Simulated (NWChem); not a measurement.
|  | SMILES | formula | geometry optimised at |
|---|---|---|---|
| A | F[Si@H]1N=CN=C1 | C2H3FN2Si | B3LYP/6-31G* (spherical d) |
| B | F[SiH]1N=CC=N1 | C2H3FN2Si | B3LYP/6-31G* (spherical d) |
| C | F[SiH2]/C=N\C#N | C2H3FN2Si | B3LYP/6-31G* (spherical d) |
| D | C=C[SiH](O)F | C2H5FOSi | B3LYP/6-31G* (spherical d) |

Problem. Rank by dipole moment, lowest first, as NWChem gives it at B3LYP/def2-TZVP. Flexible species stand in one conformer each, which need not be the lowest.

Solution. A (1.74 D), D (2.26 D), B (2.53 D), C (3.10 D)
